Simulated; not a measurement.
# BF2H3SSi: structure from calculated spectroscopic constants

These gas-phase data were calculated for one isomer of BF2H3SSi at B3LYP-D3(BJ)/def2-SVP (harmonic, unscaled wavenumbers; equilibrium rotational constants with average atomic masses):

```
rotational constants            : 5.844, 1.93, 1.476 GHz
all wavenumbers above 1500 cm⁻¹ : 2259, 2255, 2243
```

Candidates:

(1) `BS[SiH](F)F`, a singlet
(2) `FB(F)S[SiH3]`, a singlet
(3) `FBS[SiH2]F`, a singlet

**Question.** Which structure fits?

**Answer.** Candidate (2). No mode falls between 2350 and 2900 cm⁻¹, where the B–H stretch of (1), (3) would stand.

The same quantities for all candidates:

```tsv
	rotational constants (GHz)	wavenumbers above 1500 cm⁻¹	E above the lowest, B3LYP-D3(BJ)/def2-SVP (kcal/mol)
(1)	5.244, 2.178, 1.742	2705, 2589, 2326	11.9
(2)	5.844, 1.93, 1.476	2259, 2255, 2243	0.0
(3)	6.206, 1.853, 1.452	2661, 2282, 2268	9.4
```

Each candidate is one conformer. Programs: an electronic-structure code.

Time and hardware: 6 timed runs behind this (inputs of 8 atoms) needed 5.1 to 26 s of wall time each (median 18 s), on 2 threads of AMD EPYC 9R45 (Zen 5). The hosts were shared, and the program was a development build.
